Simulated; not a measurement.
The input:
Input:
```yaml
crystal:
  periodic: [false, false, false]
  atoms:
    - {symbol: C, position_ang: [-0.00000000, -0.00000000, -0.47996454]}
    - {symbol: C, position_ang: [0.00000000, 0.00000000, 0.74605881]}
    - {symbol: H, position_ang: [-0.00000000, -0.00000000, -1.59656562]}
basis:
  gaussian:
    orbitals: 6-31G*
hamiltonian:
  xc: {name: B2GP-PLYP}
total_charge: -1
```

### Question
Give the MP2 correlation energy on the B2GP-PLYP/6-31G* orbitals, with frozen cores and before the double hybrid scales it down.

### Answer
-0.2926 Eh

### Question
Estimate the total energy that B2GP-PLYP/6-31G* returns for this input.

### Answer
-76.569388 Ha

### Question
Predict the number of basis functions from B2GP-PLYP/6-31G*.

### Answer
32

6-31G* lacks the diffuse functions that an anion's spread-out density needs, so these energies depend on the basis.
